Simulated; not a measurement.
Z-matrix (Å, degrees):
```
C
Al 1 1.972
N 1 1.275 2 122.2
H 1 1.099 2 123.1 3 -180.0
F 2 1.652 1 111.7 3 -0.0
H 2 1.576 1 129.4 3 180.0
H 3 1.023 1 111.4 2 0.0
```

The species carries charge 0 and has multiplicity 1.

List the r2SCAN/def2-TZVPP orbital energies in eV. (Best estimate.)

The calculation gave: Occupied: -1517.68, -665.54, -385.59, -274.11, -111.19, -71.55, -71.34, -71.26, -30.26, -23.79, -15.73, -12.24, -11.34, -10.59, -10.29, -10.06, -8.86, -8.75, -5.92. Lowest empty: -2.77, -0.45, -0.42, 0.45, 2.05, 2.54, 3.58, 4.13.
